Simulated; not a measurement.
# Strength of the Si–C bond: SiH(CH3)2(CN) → SiH(CH3)2 + CN

Species: SiH(CH3)2(CN), singlet; SiH(CH3)2, doublet; CN, doublet. 

Shapes, held fixed at every level: PBE0-D4/def2-TZVP. Programs: an electronic-structure code. The zero-point and thermal change to 298 K, harmonic and unscaled (PBE0-D4/def2-TZVP), is -10.6 kJ/mol.

Task: Estimate ΔH(298 K) of this reaction.

Result: B2PLYP/def2-TZVPP gives ΔH(298 K) = +528.5 kJ/mol; the levels span +511.9 to +565.4. The median of the levels is +527.7. No measured value is set beside it here. Spin contamination: CN (⟨S²⟩ up to 1.11). Open shells run unrestricted unless RO is named. Core time is wall time times threads, on shared x86 and Arm servers, and rough.

| level | kind | ΔH(298 K) (kJ/mol) | core time (sum over the molecules) |
| --- | --- | --- | --- |
| SPW92/def2-TZVPP | LDA | +565.4 | 11 s |
| PBE-D4/def2-TZVPP | GGA | +511.9 | 19 s |
| PBE0/def2-SVP | global hybrid | +524.7 | 43 s |
| B3LYP-D4/def2-TZVPP | global hybrid | +527.7 | 29 s |
| r2SCAN0-D4/def2-TZVPP | global hybrid | +522.8 | 34 s |
| wB97X-V/def2-TZVPP | range-separated hybrid | +554.3 | 56 s |
| B2PLYP/def2-TZVPP | double hybrid | +528.5 | 36 s |

Cost: 24 timed runs behind this (inputs of 2 to 12 atoms) took 0.6 s to 2.3 min of wall time each (median 4.1 s), on 1 to 4 threads of various Intel Xeon processors (where recorded). Some hosts were shared with other jobs. The program was a development build.
